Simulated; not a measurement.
Gas-phase electronic energies from the program, PBE0-D4/def2-TZVP geometries. CCSD(T)/CBS adds triple-zeta CCSD(T) − MP2 to the extrapolated MP2 energy (def2 sets, frozen cores). DFT in def2-TZVPP. B3LYP here is the variant with VWN-RPA as its local correlation; programs differ in this. def2 core potentials past Kr. For In, Se outer-core shells are correlated without core-valence functions, which leaves a few kJ/mol of doubt a bond. Scalar relativity is left out up to krypton. One conformer a species, not always the lowest.

Reaction (substitution at a C–O bond): `COB(F)O[SiH3]` + `[F][In]([F])[SeH]` → `C[Se][In]([F])[F]` + `OB(F)O[SiH3]`

(1) Is it downhill or uphill in electronic energy at CCSD(T)/CBS, and by how much? (Estimate.)

(2) What do these levels give: PBE-D4, r2SCANh-D4, r2SCAN0-D4, BLYP, PBE0, B3LYP, r2SCANh, BHLYP, RPA@PBE/def2-TZVPP, HF/def2-SVP, HF/def2-TZVPP, MP2/def2-QZVPP? (An estimate is asked.)

Largest T1 diagnostic among the species: 0.015.

Results:

(1) Computed: Downhill: ΔE = -11.5 kcal/mol.

(2) Computed: PBE-D4 -11.3, r2SCANh-D4 -10.6, r2SCAN0-D4 -10.6, BLYP -10.0, PBE0 -10.7, B3LYP -9.7, r2SCANh -10.6, BHLYP -9.0, RPA@PBE/def2-TZVPP -9.8, HF/def2-SVP -5.0, HF/def2-TZVPP -7.7, MP2/def2-QZVPP -13.1 kcal/mol.

At CCSD(T), def2-SVP lies +5.4 kcal/mol from the extrapolated value and def2-TZVPP +0.7 kcal/mol. Leaving LDA and LC-ωPBE aside and taking each functional with its dispersion term where it has one, the values, not all of them listed here, spread over 2.7 kcal/mol, from revPBE-D4 to CAM-B3LYP-D4. LDA lies +1.7 kcal/mol from PBE without D4.

Wall-clock times of runs on species here (5 to 12 atoms): revPBE-D4/def2-TZVPP single point (4 runs), 1.7 to 4.4 s each on 2 to 4 threads; CCSD(T)/def2-TZVPP single point (4 runs), 3.9 s to 5.4 min each on 2 to 4 threads, plus one NVIDIA H100 GPU for one of the runs. They ran on various AMD EPYC and Arm Neoverse processors (where recorded). Some hosts and some GPUs were shared with other jobs. The program was a development build.
